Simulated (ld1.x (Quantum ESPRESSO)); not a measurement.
Logarithmic derivatives: Mo, RRKJ

molybdenum, norm-conserving RRKJ (Kleinman–Bylander form), made with ld1.x (Quantum ESPRESSO) 7.5 (PBEsol, non-relativistic). Core [Ar] 3d10, reference 4s2 4p6 4d4 5s2 5p0. Waves: 4s (bound): rc 1.10 bohr; 4d (bound): rc 2.40 bohr; 4p (bound): rc 1.75 bohr. Local part: the p channel. Core correction: Bessel-smoothed model core inside 1.05 bohr. rho0 = 0.005.

Occupied shells without a wave of their own: 5s. They enter only through the test configuration that unscreens the potential, and ld1.x also counts them in the model core charge.

The phase is arctan(r·u′/u) with u = r·R(r), unwrapped; energies in Ry, scanned from -7 to 5 Ry. A pole is an energy at which the radial function vanishes at the test radius. The pseudo phase is shifted by a multiple of π to meet the all-electron one at the reference energy, and phase errors are pseudo minus all-electron; the curves can meet again beyond the range given. Levels narrower than the energy grid can be missing from the lists of poles.

```csv
channel,radius (bohr),reference energy (Ry),"poles, all-electron","poles, pseudo",unbroken range about the reference energy with phases within 0.05 rad,phase error 1 Ry above the reference energy (rad)
s,2.60,-4.68,"-4.63, 2.86","-4.63, 2.72",below -0.4,-0.000
p,2.60,-2.98,"-2.87, 3.99","-2.87, 3.58",below 0.2,-0.001
d,2.60,-0.45,0.04,0.04,below 1.9,+0.004
```

ld1.x takes every shell without a wave as core, so the model core holds the 5s electrons as well and exchange and correlation see them twice. This cancels in the reference configuration, but the file is broken for other ones, and its errors say nothing about a proper core correction.

Phases in the s channel:

```
E (Ry)  all-electron  pseudo
 -7.00         1.409   1.409
 -6.48         1.399   1.399
 -5.96         1.387   1.387
 -5.44         1.368   1.367
 -4.92         1.292   1.292
 -4.40        -1.720  -1.720
 -3.88        -1.770  -1.770
 -3.36        -1.799  -1.799
 -2.84        -1.830  -1.831
 -2.32        -1.871  -1.873
 -1.80        -1.932  -1.935
 -1.28        -2.034  -2.040
 -0.76        -2.243  -2.263
 -0.24        -2.802  -2.874
  0.28        -3.814  -3.890
  0.80        -4.314  -4.347
  1.32        -4.507  -4.527
  1.84        -4.606  -4.620
  2.36        -4.668  -4.680
  2.88        -4.714  -4.725
  3.40        -4.752  -4.763
  3.92        -4.787  -4.800
  4.44        -4.824  -4.839
  4.96        -4.867  -4.887
```

Time and hardware: the calculation behind this took 1.1 s of wall time on one thread (processor not recorded).
